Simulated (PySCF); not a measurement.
**Structure elucidation problem**

Molecular formula: C6H8F2O. Simulated spectra:

1H NMR (500 MHz, computed): δ 1.54 (s, 3H), 1.42 (s, 3H), 1.42 (m, 1H), 1.39 (m, 1H).

13C{1H} NMR (computed): δ 172.3 (C), 81.5 (C), 36.3 (C), 34.1 (CH2), 22.1 (CH3), 20.3 (CH3).

All values are calculated (PySCF): GIAO PBE0/pcSseg-1 shieldings, GFN2-xTB geometry. Relativity neglected, rapidly exchanging positions averaged, one computed conformer, isolated molecule.

Referencing at the same level of theory: TMS for 1H (31.72 ppm), 13C (186.93 ppm).

**Question.** Choose the structure that fits.
A. FC(F)[C@]12CO[C@H](C1)C2
B. CC1(C)C[C@@]1(F)C(=O)F
C. C=C/C=C(/OC)C(F)F
D. C/C(=C\C(F)F)CC=O
E. C=C/C(C)=C/OC(F)F

**Answer.** B. 

1. Rings plus π bonds: 2 (1 ring in the answer).
2. 6 carbon signals for 6 carbons: no two carbons are equivalent.
3. Carbon types of the structure: 3 × C, 1 × CH2, 2 × CH3, which accounts for all hydrogens.
4. δC 172.3: carbonyl carbon.
5. δC 81.5, 36.3, 34.1: three-membered-ring carbon.
6. δC 22.1, 20.3: methyl carbon; saturated and bonded to C and H only.
7. δH 1.54, 1.42: hydrogen on a methyl carbon; far from electronegative atoms and π systems.
8. δH 1.42, 1.39: hydrogen on a three-membered-ring carbon; cyclopropane-type protons are shielded by the ring.

The others: C=C/C=C(/OC)C(F)F would give 6 signals for carbon-bound and other non-exchanging H, not 4; C/C(=C\C(F)F)CC=O would give 5 signals for carbon-bound and other non-exchanging H, not 4; C=C/C(C)=C/OC(F)F would give 6 signals for carbon-bound and other non-exchanging H, not 4; FC(F)[C@]12CO[C@H](C1)C2 would give 5 carbon signals, not 6.

Splittings by 19F in the carbon and heteronuclear signals aren't shown, as no couplings were computed. Shifts are as computed. Against solution values, carbons near 30 ppm lie about +3 ppm off and those near 130 ppm about +5 ppm. Of 1211 compounds with measured shifts, 218 miss one by over three times the rms of a fit or turn the order of signals round; such compounds aren't used in these exercises. Multiplicities follow the n + 1 count of equivalent neighbours, as no J values were calculated; m marks all less simple cases, F and P coupling included.

Run times: 5 timed runs behind this (PBE0/pcSseg-1 NMR shielding; inputs of 17 atoms) needed 28 to 65 s of wall time each (median 39 s), on one thread of Arm Neoverse N1 or Arm Neoverse V1. The hosts were shared, so the times are rough.
